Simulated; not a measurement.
C₈H₁₂, singlet, geometry from GFN2-xTB. Base run: the program with HF/def2-SVP.

The program was given this input:
Input:
```yaml
crystal:
  periodic: [false, false, false]
  atoms:
    - {symbol: C, position_ang: [-0.66358920, -1.71517626, -0.12221672]}
    - {symbol: C, position_ang: [0.66074528, -1.71664829, -0.11683953]}
    - {symbol: C, position_ang: [1.53241546, -0.56622492, -0.52336672]}
    - {symbol: C, position_ang: [1.52936990, 0.56282167, 0.53579847]}
    - {symbol: C, position_ang: [0.66358920, 1.71517626, 0.12221672]}
    - {symbol: C, position_ang: [-0.66074528, 1.71664829, 0.11683953]}
    - {symbol: C, position_ang: [-1.53241546, 0.56622492, 0.52336672]}
    - {symbol: C, position_ang: [-1.52936990, -0.56282167, -0.53579847]}
    - {symbol: H, position_ang: [-1.18903655, -2.59631458, 0.22224305]}
    - {symbol: H, position_ang: [1.18141807, -2.59894940, 0.23186779]}
    - {symbol: H, position_ang: [1.18892459, -0.15489403, -1.47605256]}
    - {symbol: H, position_ang: [2.55218053, -0.92666027, -0.66496647]}
    - {symbol: H, position_ang: [2.54875022, 0.92099046, 0.68567775]}
    - {symbol: H, position_ang: [1.17724058, 0.15226399, 1.48565989]}
    - {symbol: H, position_ang: [1.18903655, 2.59631458, -0.22224305]}
    - {symbol: H, position_ang: [-1.18141807, 2.59894940, -0.23186779]}
    - {symbol: H, position_ang: [-1.18892459, 0.15489403, 1.47605256]}
    - {symbol: H, position_ang: [-2.55218053, 0.92666027, 0.66496647]}
    - {symbol: H, position_ang: [-1.17724058, -0.15226399, -1.48565989]}
    - {symbol: H, position_ang: [-2.54875022, -0.92099046, -0.68567775]}
basis:
  gaussian:
    orbitals: def2-SVP
hamiltonian:
  xc: hf
```

The base run was repeated with changes; each row names its change, and settings that it needs were set with it.

```
change                                                           ΔE vs base (kcal/mol)  <S^2>
---------------------------------------------------------------  ---------------------  -----
base                                                                             0.000  0.000
charge = 0; multiplicity = 3                                                      79.0  2.022
reference = unrestricted                                                         0.000  0.000
charge = 0; multiplicity = 5                                                     159.2  6.041
charge = 0; multiplicity = 5; reference = restricted open-shell                  169.7  6.000
charge = -1; multiplicity = 2                                                     80.2  0.763
charge = 1; multiplicity = 4                                                     258.0  3.776
charge = 1; multiplicity = 2                                                     179.8  0.756
charge = 1; multiplicity = 4; reference = restricted open-shell                  264.8  3.750
charge = 2; multiplicity = 1                                                     524.5  0.000
```

All states are at the same geometry, so the differences are vertical. Another spin state of an ion may lie lower. Anions depend strongly on diffuse functions, and one that lies above the neutral species isn't bound at this level. A row whose <S^2> is well above S(S+1) is a mixture of spin states.
